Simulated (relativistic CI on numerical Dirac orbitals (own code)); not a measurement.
## Th3+: M4,5 absorption edge

Computed with this model: Dirac-Coulomb-Breit CI, KLI orbitals optimised for each configuration, model QED, valence Slater integrals scaled by 0.8, multiplet model of core-to-valence dipole absorption; configurations [Rn] 5f → [Ar] 3d9 4s2 4p6 4d10 4f14 5s2 5p6 5d10 5f2 6s2 6p6; 300 K; Lorentzian 3 eV and Gaussian 0.5 eV FWHM. Energies are those of the free ion, without screening or charge transfer. The branching ratio is the share of the lower-energy edge in the whole absorption, uncertain by about 0.02 where the edges overlap. S is read from ⟨S²⟩ = S(S + 1).

Computed curve for free ion, scaled to 100 at the maximum (points under 2 are left out and the grid is thinned):

Energy (eV), Intensity and a bar:
```
   3322.5        2.1 
   3323.5        2.5 
   3324.5        3.1 
   3325.5        3.9 #
   3326.5        5.1 #
   3327.5        6.8 #
   3328.5        9.6 ##
   3329.5       14.6 ####
   3330.5       24.0 #######
   3331.5       42.7 ############
   3332.5       73.6 ######################
   3333.5      100.0 ##############################
   3334.5       86.4 ##########################
   3335.5       49.3 ##############
   3336.5       26.8 ########
   3337.5       16.0 ####
   3338.5       10.5 ###
   3339.5        7.3 ##
   3340.5        5.4 #
   3341.5        4.1 #
   3342.5        3.3 
   3343.5        2.7 
   3344.5        2.2 
   3483.0        2.2 
   3484.0        2.9 
   3485.0        3.9 #
   3486.0        5.5 #
   3487.0        8.5 ##
   3488.0       14.2 ####
   3489.0       26.0 #######
   3490.0       45.5 #############
   3491.0       53.4 ################
   3492.0       39.8 ############
   3493.0       23.5 #######
   3494.0       13.7 ####
   3495.0        8.8 ##
   3496.0        5.8 #
   3497.0        4.0 #
   3498.0        2.9 
   3499.0        2.2
```

The ground state has S = 0.50, and the centroid lies at 3388.84 eV.
